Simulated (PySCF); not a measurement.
Someone meant to run M062X/6-31G (PySCF) on BBr$_{2}$, charge +1, singlet, geometry from GFN2-xTB (a state made from the parent by changing its charge).

Here is a job for PySCF.
```python
from pyscf import gto, scf, dft

mol = gto.M(
    atom='''
Br   -0.000000   -0.000000   -1.740820
B     0.000000    0.000000    0.000000
Br    0.000000    0.000000    1.740820
''',
    basis='6-31g',
    charge=1,
    spin=0,
    verbose=4,
)

mf = dft.RKS(mol)
mf.xc = 'm062x'
mf.disp = 'd3-bj'
mf.kernel()
```

It wrote (shortened):

```
number of NR pGTOs = 202
number of NR cGTOs = 63
basis = 6-31g
ecp = {}

******** <class 'pyscf.dft.rks.RKS'> ********
method = RKS
initial guess = minao
damping factor = 0
level_shift factor = 0
DIIS = <class 'pyscf.scf.diis.CDIIS'>
diis_start_cycle = 1
diis_space = 8
diis_damp = 0
SCF conv_tol = 1e-09
SCF conv_tol_grad = None
SCF max_cycles = 50
direct_scf = True
direct_scf_tol = 1e-13
XC library pyscf.dft.libxc version 7.1.2
    S. Lehtola, C. Steigemann, M. J. T. Oliveira, and M. A. L. Marques,  SoftwareX 7, 1–5 (2018)
XC functionals = m062x
    Y. Zhao and D. G. Truhlar,  Theor. Chem. Acc. 120, 215 (2008)
    Y. Zhao and D. G. Truhlar,  Theor. Chem. Acc. 120, 215 (2008)
radial grids:
    Treutler-Ahlrichs [JCP 102, 346 (1995); DOI:10.1063/1.469408] (M4) radial grids

becke partition: Becke, JCP 88, 2547 (1988); DOI:10.1063/1.454033
pruning grids: <function nwchem_prune>
grids dens level: 3
symmetrized grids: False
atomic radii adjust function: <function treutler_atomic_radii_adjust>
small_rho_cutoff = 0
Set gradient conv threshold to 3.16228e-05
Initial guess from minao.
tot grids = 54896
Traceback (most recent call last):
  File "input.py", line 18, in <module>
    mf.kernel()
  File "<string>", line 2, in kernel
  File "site-packages/pyscf/scf/hf.py", line 2099, in scf
  File "site-packages/pyscf/scf/hf.py", line 133, in kernel
  File "site-packages/pyscf/scf/hf.py", line 311, in energy_tot
  File "site-packages/pyscf/scf/dispersion.py", line 256, in check_disp
ValueError: Unknown dispersion version d3-bj.
```

### Question
Why isn't this the intended calculation, and what should change?

### Answer
The dispersion key is misspelt. The program stops before any SCF cycle: `ValueError: Unknown dispersion version d3-bj.`. Mend: drop it, as the mended run does. PySCF spells this key d3bj, but the intended M062X/6-31G has no added dispersion term.
```diff
 mf.xc = 'm062x'
-mf.disp = 'd3-bj'
 mf.kernel()
```
The mended run converges to -5172.15649 Eh.
